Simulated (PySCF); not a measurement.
Species: C7H9FS.
Structure used (PBE0-D3(BJ)/def2-SVP), in Å, numbered top down from 1:
```xyz
18
C7H9FS angstrom
F      2.7461   -0.8024   -1.8066
C      2.8751   -0.6499   -0.4858
C      1.8988   -0.2086    0.2999
C      0.5219    0.1845   -0.1208
C     -0.1356   -0.5431   -1.3016
C     -1.6034   -0.1459   -1.1738
C     -1.8518   -0.1957    0.3337
C     -0.5264    0.1243    0.9787
S     -0.2725    0.3531    2.5631
H      3.8717   -0.9260   -0.1311
H      2.1235   -0.1086    1.3661
H      0.5375    1.2669   -0.3812
H      0.3175   -0.2828   -2.2664
H     -0.0159   -1.6313   -1.1663
H     -1.7450    0.8824   -1.5462
H     -2.2820   -0.7945   -1.7456
H     -2.6558    0.4539    0.7089
H     -2.1146   -1.2210    0.6514
```

Linear response at wB97X-D/def2-SVPD (PySCF, frozen core in the response, non-relativistic).

Static isotropic polarisability: 102.38 au (15.17 Å³), principal values 74.8, 109.5, 122.8 au.

Q: What is the polarisability at 1064 nm and at the sodium D line?

A: 103.47 au at 1064 nm (+1.1 %), 106.16 au at 589.3 nm (+3.7 %). The rise at 589.3 nm is 3.45 times that at 1064 nm; a pure ω² law gives 3.26. The lowest singlet lies at 474 nm, shorter than both wavelengths.

Q: What is the isotropic C6 coefficient between two such molecules, C6 = (3/π)∫α(iω)² dω?

A: 4132 au (Eh·bohr⁶) by a ten-point quadrature over imaginary frequencies, which is 2470 eV·Å⁶ or 238 J·nm⁶/mol.

Q: Which effective excitation energy ω̄ makes London's formula C6 = (3/4)α²ω̄ exact here?

A: ω̄ = 4·C6/(3α²) = 0.526 Eh = 14.3 eV. A one-pole form α(ω) = α/(1 − ω²/ω̄²) fitted to the 1064 nm value gives 11.3 eV.

Q: How anisotropic is the static polarisability, by Δα² = ½[(α1 − α2)² + (α2 − α3)² + (α3 − α1)²]?

A: Δα = 42.9 au, or 0.42 of the isotropic value.

Q: How many electrons N does the Slater–Kirkwood formula C6 = (3/4)·√N·α^(3/2) need to give this C6?

A: N = (4·C6/3)²/α³ = 28.3; the species has 76 electrons in all.

Q: What three-body coefficient follows from the one-pole estimate C9 = (3/4)·α·C6?

A: 317000 au. This is an estimate from the two numbers above, not a computed integral.

Q: What n − 1 at the D line would an ideal gas of it have at 273.15 K and 1 atm (2.6868 × 10¹⁹ cm⁻³), by n − 1 = 2π·N·α′?

A: 26.56 × 10⁻⁴, a formal value whether or not that pressure can be reached.

Q: What molar refraction at the D line follows from R = (4π/3)·N_A·α′, with α′ the polarisability volume?

A: α′ = 15.73 Å³ gives R = 39.68 cm³/mol, for isolated, non-vibrating species.

One conformer stands for the species.

Note: wB97X-D ran without an empirical dispersion term, which enters the total energy and its gradient alone.

The TDDFT wB97X-D/def2-SVPD run behind this (18 atoms in its input) took 3.4 min of wall time on one thread (processor not recorded).
